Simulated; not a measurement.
Input:

Input:
```yaml
crystal:
  periodic: [false, false, false]
  atoms:
    - {symbol: Mo, position_ang: [0.07138321, -0.05643919, -0.08448707]}
    - {symbol: O, position_ang: [-1.29345374, -1.13831181, -0.01304596]}
    - {symbol: O, position_ang: [-0.20625833, 1.48595911, -0.84754326]}
    - {symbol: O, position_ang: [1.12495018, -0.05134153, 1.30414634]}
basis:
  gaussian:
    orbitals: def2-TZVP
hamiltonian:
  xc: {name: PBE0}
total_charge: -1
magnetization: {spin_polarized: true, initial_magnetization: 1}
```

Problem. What final total energy does it print?

Solution. -293.90015 Eh (PBE0/def2-TZVP). The basis has 133 functions.
